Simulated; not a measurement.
In(Me)2(PH2) (C2H8InP), SMILES [CH3][In]([CH3])[PH2]. Atoms are numbered in the order given.

```xyz
12

In    -0.2210     0.0389    -0.2350
C     -1.8046    -1.4655    -0.4013
H     -1.7819    -1.9046    -1.4116
H     -2.7891    -0.9938    -0.2567
H     -1.6733    -2.2679     0.3383
C     -0.2593     1.9447    -1.3155
H      0.5947     1.9889    -2.0096
H     -0.1592     2.7766    -0.6011
H     -1.1919     2.0667    -1.8853
P      1.6946    -0.3652     1.4031
H      2.6928     0.1255     0.5034
H      1.8634    -1.7299     1.0081
```
Charge 0, spin multiplicity 1.

Coordinates come from a B3LYP-D3(BJ)/def2-SVP optimisation. The structure was generated by enumeration; whether it is a known compound was not checked. The def2 effective core potentials stand for the cores of In; spin–orbit coupling is left out. The values are those of a single conformer.

Two levels are set side by side: PBE-D3(BJ)/def2-SVP and B3LYP-D3(BJ)/def2-SVP. Each level has its own optimised geometry; the coordinates shown are those of the second. Differences are taken from unrounded values.

```json
[
 {"quantity": "mean bond length (Å)", "B3LYP-D3(BJ)": "1.491"},
 {"quantity": "bond In1–C2 (Å)", "B3LYP-D3(BJ)": "2.191"},
 {"quantity": "bond In1–C6 (Å)", "B3LYP-D3(BJ)": "2.191"},
 {"quantity": "bond In1–P10 (Å)", "B3LYP-D3(BJ)": "2.553"},
 {"quantity": "bond C2–H3 (Å)", "B3LYP-D3(BJ)": "1.102"},
 {"quantity": "bond C2–H4 (Å)", "B3LYP-D3(BJ)": "1.101"},
 {"quantity": "bond C2–H5 (Å)", "B3LYP-D3(BJ)": "1.099"},
 {"quantity": "bond C6–H7 (Å)", "B3LYP-D3(BJ)": "1.101"},
 {"quantity": "bond C6–H8 (Å)", "B3LYP-D3(BJ)": "1.101"},
 {"quantity": "bond C6–H9 (Å)", "B3LYP-D3(BJ)": "1.100"},
 {"quantity": "bond P10–H11 (Å)", "B3LYP-D3(BJ)": "1.431"},
 {"quantity": "bond P10–H12 (Å)", "B3LYP-D3(BJ)": "1.431"}
]
```

**Question.** What does PBE-D3(BJ) give, and how far is it from B3LYP-D3(BJ)? (Estimate from the structure and the level; the computed values follow.)

**Answer.** 
```tsv
quantity	PBE-D3(BJ)	PBE-D3(BJ) minus B3LYP-D3(BJ)
mean bond length (Å)	1.497	0.006
bond In1–C2 (Å)	2.190	0.000
bond In1–C6 (Å)	2.191	-0.001
bond In1–P10 (Å)	2.552	0.000
bond C2–H3 (Å)	1.109	0.007
bond C2–H4 (Å)	1.108	0.007
bond C2–H5 (Å)	1.106	0.007
bond C6–H7 (Å)	1.108	0.007
bond C6–H8 (Å)	1.109	0.008
bond C6–H9 (Å)	1.107	0.007
bond P10–H11 (Å)	1.442	0.012
bond P10–H12 (Å)	1.442	0.012
```

Exact exchange shortens and stiffens bonds; PBE has none. Differences between two approximate levels are no errors against the true value.
